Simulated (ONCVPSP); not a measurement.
**An odd input for ONCVPSP 4.0.1 (Cu)**

Command:

```bash
oncvpsp.x < Cu.dat > Cu.out
```

Input:

```
# ATOM AND REFERENCE CONFIGURATION
# atsym  z   nc   nv     iexc    psfile
  Cu 29.00    3    4        3      upf
#
#   n    l    f
    1    0    2.00
    2    0    2.00
    2    1    6.00
    3    0    2.00
    3    1    6.00
    3    2   10.00
    4    1    1.00
#
# PSEUDOPOTENTIAL AND OPTIMIZATION
# lmax
    2
#
#   l,   rc,      ep,       ncon, nbas, qcut
    0    0.70    0.00    4    7   10.70
    1    1.30    0.00    4    9   10.50
    2    0.70    0.00    3   11   24.30
#
# LOCAL POTENTIAL
# lloc, lpopt,  rc(5),   dvloc0
    2    5    0.70    0.00
#
# VANDERBILT-KLEINMAN-BYLANDER PROJECTORs
# l, nproj, debl
    0    3    0.40
    1    2    3.10
    2    0    3.90
#
# MODEL CORE CHARGE
# icmod, fcfact, rcfact
    3    2.25    1.45
#
# LOG DERIVATIVE ANALYSIS
# epsh1, epsh2, depsh
   -6.00    5.00    0.04
#
# OUTPUT GRID
# rlmax, drl
    6.00    0.01
#
# TEST CONFIGURATIONS
# ncnf
    4
# nvcnf
#   n    l    f
    5
    3    0    2.00
    3    1    6.00
    3    2   10.00
    4    1    0.00
    4    0    1.00
#
    4
    3    0    2.00
    3    1    6.00
    3    2   10.00
    4    1    0.00
#
    4
    3    0    2.00
    3    1    6.00
    3    2    9.00
    4    1    0.00
#
    5
    3    0    2.00
    3    1    6.00
    3    2   10.00
    4    1    0.00
    4    0    0.50
#
```

This is an input that runs to its end, with one change: nbas of l = 2 set to 11. The unchanged file is no sound one. Note: ghosts flagged at negative energy: s at -895.0 eV, p at -1226.9 eV; GHOST(+) flags only above 600 eV. A true bound ghost makes a file unfit for plane-wave use.

Question: How does the run end?

Answer: The program refuses the input: "test_data: must have ncon+2 <= nbas <= ncon+5, l= 2".

```
ONCVPSP  (Optimized Norm-Conservinng Vanderbilt PSeudopotential)
scalar-relativistic version 4.0.1

test_data: must have ncon+2 <= nbas <= ncon+5, l=   2
ERROR: test_data found   1 ERROR; stopping
```
